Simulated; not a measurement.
Z-matrix (Å, degrees):
```
C
Ge 1 1.920
H 1 1.090 2 108.9
H 1 1.090 2 109.4 3 119.6
H 1 1.089 2 109.8 3 -120.0
O 2 1.758 1 108.1 3 -65.2
O 2 1.767 1 114.1 3 55.5
Cl 2 2.164 1 111.5 3 174.3
H 6 0.961 2 112.9 1 168.5
H 7 0.960 2 112.1 1 117.9
```

The species carries charge 0 and has multiplicity 1.

Question: List the r2SCAN/def2-TZVPP orbital energies in eV. (Best estimate.)

Answer: the program gave: Occupied: -10835.44, -2753.17, -1350.40, -1200.48, -1200.44, -1200.43, -515.96, -515.95, -273.50, -254.55, -193.10, -192.95, -192.95, -168.73, -118.51, -118.41, -118.34, -31.91, -31.86, -31.71, -31.66, -31.63, -26.37, -25.78, -21.11, -18.78, -14.40, -12.80, -11.63, -10.83, -10.71, -9.73, -9.21, -9.00, -8.24, -7.95, -7.87, -7.65. Lowest empty: -0.47, 0.63, 0.90, 1.67, 2.33, 2.52, 3.04, 3.15.
